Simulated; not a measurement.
Reactions of CH5BClNSi (`Cl[SiH2]B1CN1`).

Gas-phase electronic energies from the program, PBE0-D4/def2-TZVP geometries. CCSD(T)/CBS is the MP2 limit (def2-TZVPP, def2-QZVPP) plus CCSD(T) − MP2 in def2-TZVPP, frozen cores. This one scheme is used for every species. For Ge, Se outer-core shells are correlated without core-valence functions, which leaves a few kJ/mol of doubt a bond. Scalar relativity is left out up to krypton. One conformer a species, not always the lowest.

(1) Order these by ΔE at CCSD(T)/CBS, lowest first. (Estimate.)
A. `Cl[SiH2]B1CN1` + `CC=N` → `C/C=N\[SiH2]Cl` + `B1CN1`
B. `Cl[SiH2]B1CN1` + H₂Se → `Cl[SiH2][SeH]` + `B1CN1`
C. `Cl[SiH2]B1CN1` + `[NH2][GeH3]` → `Cl[SiH2][NH][GeH3]` + `B1CN1`
D. `Cl[SiH2]B1CN1` + `O[SiH](O)F` → `O[SiH](F)O[SiH2]Cl` + `B1CN1`

Largest T1 diagnostic: 0.013, for `B1CN1`.

Answers

(1) D (-124.7 kJ/mol), C (-81.0 kJ/mol), B (-62.8 kJ/mol), A (-50.1 kJ/mol).

Wall times of runs on species here: PBE0-D4/def2-TZVP vibrational analysis (9 runs), 4.5 s to 2.3 min each. They ran on 2 to 4 threads of various AMD EPYC, Arm Neoverse and Intel Xeon processors (where recorded). Some shared hosts; development build.
